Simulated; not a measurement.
Basis-set series for CH5NOZn, SMILES `C[O][Zn][NH2]`. Total charge 0; spin multiplicity 1. All single points use the PBE0-D4/def2-TZVP geometry. It is one conformer, not always the lowest.

```
functional       basis  functions  energy (Eh)  HOMO (eV)  LUMO (eV)
   PBE0-D4    def2-SVP         98  -1949.65959      -6.56      -0.30
   PBE0-D4  def2-QZVPP        421  -1950.18342      -7.11      -0.76
   ωB97M-V    def2-SVP         98  -1949.92559      -8.93       1.10
   ωB97M-V  def2-QZVPP        421  -1950.45493      -9.49       0.48
```

Question: Give the rows for def2-TZVPP. (An estimate is asked.)

Answer: Computed: 
| functional | basis | functions | energy (Eh) | HOMO (eV) | LUMO (eV) |
| --- | --- | --- | --- | --- | --- |
| PBE0-D4 | def2-TZVPP | 227 | -1950.12768 | -7.07 | -0.64 |
| ωB97M-V | def2-TZVPP | 227 | -1950.40106 | -9.45 | 0.82 |

Positive LUMOs are unbound and depend on the basis. Scalar relativity is left out up to krypton.

Wall-clock times of runs on this molecule (9 atoms): PBE0-D4/def2-SVP single point, 0.65 s; PBE0-D4/def2-TZVP vibrational analysis, 45 s. They ran on 4 threads of AMD EPYC 9R45. The hosts were shared with other jobs. The program was a development build.
